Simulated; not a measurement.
A structure relaxed at PBE-D4/def2-SVP, charge 0, singlet:

```xyz
15

Zr    1.699    1.839   -0.392
O     0.688    0.261   -0.203
C    -0.162   -0.867   -0.009
C    -1.330   -0.786   -0.988
C    -0.595   -0.922    1.453
H     0.453   -1.765   -0.244
H    -1.946    0.113   -0.784
H    -1.977   -1.681   -0.892
H    -0.966   -0.732   -2.032
H     0.286   -0.948    2.124
H    -1.207   -0.034    1.710
H    -1.202   -1.829    1.642
Cl    3.036    2.077    1.538
Cl    0.191    3.643   -0.593
Cl    3.030    1.631   -2.330
```

Problem. Give its formula.

Solution. C₃H₇Cl₃OZr.

Problem. Summarise the bond lengths by kind (pairs closer than 1.2 times the sum of covalent radii, bridged metal pairs left out).

Solution. 3 × Cl–Zr 2.36 Å; 2 × C–C 1.53 Å; 1 × O–Zr 1.88 Å; 1 × C–O 1.43 Å; 7 × C–H 1.11 Å. The metal has 4 neighbours: O 1.88 Å, Cl 2.36 Å, Cl 2.36 Å, Cl 2.36 Å.

In the def2 sets Zr takes a core potential; there is no spin–orbit coupling.

Run time: the PBE-D4/def2-SVP relaxation behind this (15 atoms in its input) took 42 s (wall time) on 4 threads of Arm Neoverse V2. The command was `dft run in.yaml --threads 4 --pin off --events-out ev --progress --plain --max-ram 4787MiB`. The host was shared, and the program was a development build.
